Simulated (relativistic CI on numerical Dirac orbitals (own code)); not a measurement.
Line list: Electric-dipole lines, Cm94+

Method of calculation: Dirac-Coulomb-Breit CI, separate exchange-only KLI orbitals for each configuration, QED by a radiative potential, unscaled Slater integrals (own radial code, finite nucleus).

CI space: 1s², 1s2s, 1s2p, 1s3s, 1s3p, 1s3d, 1s4s, 1s4p, 1s4d, 1s4f, 1s5s, 1s5p, 1s5d, 1s5f, 1s5g, 1s6s, 1s6p, 1s6d, 2s². Levels of other configurations are missing.

```tsv
λ vac (Å)	Lower	Upper	A (s⁻¹)	E lower (Ry)	E upper (Ry)
0.5420	1s2p ³P°1 [3]	1s3d ³D2 [13]	5.34e+15	7805.3	9486.7
0.5450	1s2p ³P°0 [4]	1s3d ³D1 [14]	3.55e+15	7815.2	9487.4
0.6934	1s2p ³P°2 [6]	1s3d ³D3 [16]	5.16e+15	8201.9	9516.0
0.6958	1s2p ¹P°1 [7]	1s3d ¹D2 [17]	4.63e+15	8206.9	9516.5
1.3974	1s3d ³D3 [16]	1s5f ³F°4 [45]	3.71e+14	9516.0	10168.2
1.5763	1s3p ³P°1 [9]	1s4d ³D2 [23]	4.09e+14	9367.8	9945.9
1.9295	1s3p ³P°2 [12]	1s4d ³D3 [27]	5.63e+14	9486.1	9958.4
1.9318	1s3d ³D2 [13]	1s4f ³F°3 [26]	1.11e+15	9486.7	9958.4
1.9341	1s3d ³D1 [14]	1s4f ³F°2 [28]	9.99e+14	9487.4	9958.5
1.9352	1s3p ¹P°1 [15]	1s4d ¹D2 [29]	5.07e+14	9487.7	9958.6
2.0329	1s3d ³D3 [16]	1s4f ³F°4 [30]	1.12e+15	9516.0	9964.3
2.0344	1s3d ¹D2 [17]	1s4f ¹F°3 [31]	1.06e+15	9516.5	9964.4
2.2368	1s2s ³S1 [2]	1s2p ³P°2 [6]	1.43e+14	7794.5	8201.9
4.1521	1s4p ³P°2 [22]	1s5d ³D3 [40]	1.15e+14	9945.6	10165.1
4.1569	1s4d ³D2 [23]	1s5f ³F°3 [41]	2.00e+14	9945.9	10165.1
4.1613	1s4d ³D1 [24]	1s5f ³F°2 [42]	1.80e+14	9946.2	10165.2
4.1630	1s4p ¹P°1 [25]	1s5d ¹D2 [43]	1.04e+14	9946.3	10165.2
4.3445	1s4d ³D3 [27]	1s5f ³F°4 [45]	2.10e+14	9958.4	10168.2
4.3445	1s4f ³F°3 [26]	1s5g ³G4 [44]	3.43e+14	9958.4	10168.2
4.3464	1s4f ³F°2 [28]	1s5g ³G3 [46]	3.26e+14	9958.5	10168.2
4.3474	1s4d ¹D2 [29]	1s5f ¹F°3 [47]	2.00e+14	9958.6	10168.2
4.4316	1s4f ³F°4 [30]	1s5g ³G5 [48]	3.46e+14	9964.3	10169.9
4.4328	1s4f ¹F°3 [31]	1s5g ¹G4 [49]	3.36e+14	9964.4	10170.0
7.5319	1s3s ³S1 [8]	1s3p ³P°2 [12]	2.33e+13	9365.1	9486.1
7.6510	1s5p ³P°2 [36]	1s6d ³D3 [58]	3.36e+13	10158.6	10277.7
7.6644	1s3p ³P°1 [9]	1s3d ³D2 [13]	1.51e+13	9367.8	9486.7
18.136	1s4s ³S1 [18]	1s4p ³P°2 [22]	5.71e+12	9895.4	9945.6
18.421	1s4p ³P°1 [19]	1s4d ³D2 [23]	4.66e+12	9896.4	9945.9
35.948	1s5s ³S1 [32]	1s5p ³P°2 [36]	1.87e+12	10133.2	10158.6
36.480	1s5p ³P°1 [33]	1s5d ³D2 [37]	1.65e+12	10133.7	10158.7
```

Terms are leading LS components. Brackets give the number of a level in order of energy, since labels repeat. The list gives strong lines, with weight on those to low levels, without lines whose two gauges differ by over a factor of 2.5, among the lowest 59 of 60 levels, so that lines to higher ones, which can be the strongest, are missing. Levels whose partners in the same complex of configurations lie outside the list can be far off, and so can their lines. Rates are taken at the computed energies, electric ones in the length gauge.

At this charge energies of transitions that change n are usually good to better than 1 %, and those within a shell (Δn = 0) to a few per cent.

LS names give the leading component of a level, which can be under half, so a name can repeat, a term be missing and a line seem to break the LS rules.

Cost: a run of the calculation behind this needed 1.4 s on one thread (processor not recorded).
